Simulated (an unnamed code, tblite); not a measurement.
Cost and result up the ladder for the cluster BC7 (8 atoms). Charge 0, multiplicity 2. Geometry: PBE-D4/def2-SVP.

```xyz
8

B     0.175   -0.870   -1.188
C    -0.847   -0.066    1.798
C     0.929    0.179   -1.873
C    -0.789   -0.999    0.810
C     0.523    1.604    0.333
C    -0.167    0.907    1.203
C     0.766    0.936   -0.818
C    -0.590   -1.690   -0.265
```

The unnamed code on 4 threads of Arm Neoverse V2 on a shared host; xTB runs through tblite. Times are rough, summed over both states, and most runs start from the orbitals of an earlier one. PBE0-D4/def2-TZVP serves as the yardstick here, not as an exact answer. The other state is a singlet.

The xTB rows come from tblite. The structure comes from a short search, and lower isomers may exist.

Run but left out: HF/def2-TZVP (doublet: ⟨S²⟩ 1.23, where a pure state has 0.75).

Raw xTB energies of ions are shifted by several eV, and xTB has no spin-polarisation term.

```json
{"level": "GFN1-xTB", "functions": "32", "vertical IE (eV)": "13.06", "difference from PBE0-D4/def2-TZVP (eV)": "4.47"}
{"level": "GFN2-xTB", "functions": "32", "vertical IE (eV)": "12.87", "difference from PBE0-D4/def2-TZVP (eV)": "4.28"}
{"level": "PBE-D4/def2-TZVP", "functions": "248", "wall time": "6.6 s", "vertical IE (eV)": "8.46", "difference from PBE0-D4/def2-TZVP (eV)": "-0.13"}
{"level": "PBE0-D4/def2-TZVP (with forces)", "functions": "248", "wall time": "11 s", "vertical IE (eV)": "8.59", "difference from PBE0-D4/def2-TZVP (eV)": "0.00"}
```
